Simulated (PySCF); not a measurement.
C2H7N2, SMILES [NH]CCN, multiplicity 2. Atoms are numbered in the order given.

```xyz
11

N      1.9127    -0.0696    -0.4511
C      0.7226    -0.1869     0.3269
C     -0.5791     0.1997    -0.3701
N     -1.7070     0.0005     0.5154
H      1.6708    -0.3671    -1.4090
H      0.8390     0.3933     1.2618
H      0.6192    -1.2447     0.6570
H     -0.7065    -0.4542    -1.2513
H     -0.4716     1.2335    -0.7647
H     -1.6703     0.6648     1.2869
H     -2.5817     0.1809     0.0286
```
Charge 0, spin multiplicity 2.

The structure is a stationary point at PBE0-D3(BJ)/def2-SVP. The isomer is the one that the SMILES or the coordinates give; other isomers of the formula were not compared. The values are those of a single conformer.

Two levels are set side by side: PBE/pcH-1 (PySCF) and B3LYP/pcH-1 (PySCF). Contact hyperfine couplings, same geometry. Differences are taken from unrounded values.

```json
[
 {"quantity": "A(iso) of 14N, atom N1 (MHz)", "B3LYP": "31.0", "PBE": "21.5", "PBE minus B3LYP": "-9.5"},
 {"quantity": "A(iso) of 13C, atom C2 (MHz)", "B3LYP": "-34.6", "PBE": "-31.3", "PBE minus B3LYP": "3.3"},
 {"quantity": "A(iso) of 13C, atom C3 (MHz)", "B3LYP": "30.8", "PBE": "30.4", "PBE minus B3LYP": "-0.4"},
 {"quantity": "A(iso) of 14N, atom N4 (MHz)", "B3LYP": "-0.7", "PBE": "-0.8", "PBE minus B3LYP": "-0.1"},
 {"quantity": "A(iso) of 1H, atom H5 (MHz)", "B3LYP": "-58.8", "PBE": "-53.2", "PBE minus B3LYP": "5.5"},
 {"quantity": "A(iso) of 1H, atom H6 (MHz)", "B3LYP": "27.5", "PBE": "28.3", "PBE minus B3LYP": "0.8"},
 {"quantity": "A(iso) of 1H, atom H7 (MHz)", "B3LYP": "202.9", "PBE": "209.0", "PBE minus B3LYP": "6.1"},
 {"quantity": "A(iso) of 1H, atom H8 (MHz)", "B3LYP": "-2.6", "PBE": "-2.3", "PBE minus B3LYP": "0.3"},
 {"quantity": "A(iso) of 1H, atom H9 (MHz)", "B3LYP": "-2.9", "PBE": "-2.3", "PBE minus B3LYP": "0.6"},
 {"quantity": "A(iso) of 1H, atom H10 (MHz)", "B3LYP": "0.4", "PBE": "0.5", "PBE minus B3LYP": "0.1"},
 {"quantity": "A(iso) of 1H, atom H11 (MHz)", "B3LYP": "1.6", "PBE": "1.9", "PBE minus B3LYP": "0.3"}
]
```

Rough cost on one machine, each run with all the roots and properties that it gave: B3LYP against PBE within a factor of 2.
